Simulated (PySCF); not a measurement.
Write Cartesian coordinates for InChI=1S/C6H4F2/c7-5-2-1-3-6(8)4-5/h1-4H as optimised with GFN2-xTB.

```xyz
12
C6H4F2 angstrom
F     -1.600   -2.168   -0.148
C     -0.794   -1.093   -0.074
C      0.572   -1.281    0.043
C      1.393   -0.169    0.118
C      0.859    1.107    0.075
C     -0.512    1.252   -0.043
F     -1.039    2.489   -0.086
C     -1.365    0.166   -0.120
H      0.972   -2.282    0.075
H      2.460   -0.299    0.211
H      1.486    1.982    0.132
H     -2.430    0.295   -0.210
```

Any rigid rotation of these coordinates is as good. Atoms count from 1 in this order. All 6 C–C bonds measure 1.383 to 1.384 Å. The 8 heavy atoms lie in one plane (0.000 Å rms). The 6-membered ring C2–C3–C4–C5–C6–C8 has internal angles of 117.3° to 122.2° (sum 720°, against 720° for a flat polygon); it is planar, 0.00 Å rms from its mean plane, widest ring torsion 0°.

Bonds between heavy atoms (Å): F1–C2 1.345, C2–C3 1.384, C3–C4 1.384, C4–C5 1.384, C5–C6 1.384, C6–F7 1.345, C6–C8 1.383, C2–C8 1.383.

Computed geometry: GFN2-xTB, gas phase.

Point group: C2v (tolerance 0.08 Å). Not checked by GFN2-xTB frequencies.

Run time: the B3LYP/pcJ-1 indirect spin-spin coupling run behind this (12 atoms in its input) needed 50 s on one thread (processor not recorded).
